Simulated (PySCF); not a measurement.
Spectrum to structure. Computed with TDDFT CAM-B3LYP/def2-SVPD, vertical, gas phase, core orbitals frozen in the response in PySCF. Geometries: PBE0-D3(BJ)/def2-SVP, one conformer each. The highest level found (8.54 eV, f 0.0034 so far) is left out, since the window may have cut off a degenerate partner.

| state | ν̃ (cm⁻¹) | f | main configurations (H = HOMO, L = LUMO) |
| --- | --- | --- | --- |
| S1 | 57560 | 0.027 | H→L (94%) |
| S2 | 57930 | 0.048 | H→L+1/L+2 (≥86%) |
| S3 | 57950 | 0.048 | H→L+1/L+2 (≥86%) |
| S4 | 64380 | 0.411 | H→L+3 (92%) |
| S5 | 65980 | 0.099 | H-2/H-1→L (≥74%) |
| S6 | 65980 | 0.099 | H-2/H-1→L (≥74%) |
| S7 | 67440 | 0.247 | H→L+4 (85%) |
| S8 | 67820 | 0.0007 | H→L+5 (48%), H→L+8 (34%) |
| S9 | 67830 | 0.0007 | H→L+6 (47%), H→L+7 (34%) |

Triplets computed (Tamm–Dancoff): 6.34, 6.34, 6.91 eV.

Orbital energies (eV): HOMO-3 -10.93, HOMO-2 -10.03, HOMO-1 -10.03, HOMO -8.82, LUMO 1.03, LUMO+1 1.56, LUMO+2 1.56.

Problem. Which candidate is it?
A. `FC1CCC1`
B. `CC#CCS`
C. `CC/C=C\F`
D. `C[Si](C)(C)[SiH3]`

Solution. D. Its S1 lies at 7.14 eV; the nearest of the others has S1 at 6.87 eV. S1 is HOMO→LUMO (94%). Löwdin shares by element: HOMO silicon 60%, carbon 13% or more (atoms not listed hold the other 27%); LUMO silicon 29%, carbon 17% or more (atoms not listed hold the other 54%). At the same level the other candidates give, for their lowest levels:
- `FC1CCC1`: 8.57 eV (f 0.014); 8.71 eV (f 0.018); 8.71 eV (f 0.041); 8.87 eV (f 0.005); 9.26 eV (f 0.000); T1 8.30 eV; HOMO -10.20, LUMO 1.44 eV
- `CC#CCS`: 5.41 eV (f 0.001); 5.98 eV (f 0.051); 6.18 eV (f 0.010); 6.52 eV (f 0.033); 6.59 eV (f 0.005); T1 4.90 eV; HOMO -8.24, LUMO 0.93 eV
- `CC/C=C\F`: 6.87 eV (f 0.029); 7.42 eV (f 0.398); 7.75 eV (f 0.039); 8.04 eV (f 0.006); 8.49 eV (f 0.023); T1 4.40 eV; HOMO -8.64, LUMO 1.29 eV

Orbitals of the list HOMO-3 to LUMO+2 that lie within 0.01 eV of each other are written together with a slash and their weights summed (≥ marks a lower bound); for degenerate orbitals outside that list single weights are arbitrary.

Time and hardware: 4 timed runs behind this (TDDFT CAM-B3LYP/def2-SVPD; inputs of 11 to 17 atoms) took 68 s to 1.7 min of wall time each, on one thread of Intel Xeon at 2.5 GHz (where recorded). Some hosts were shared with other jobs, which can slow a run.
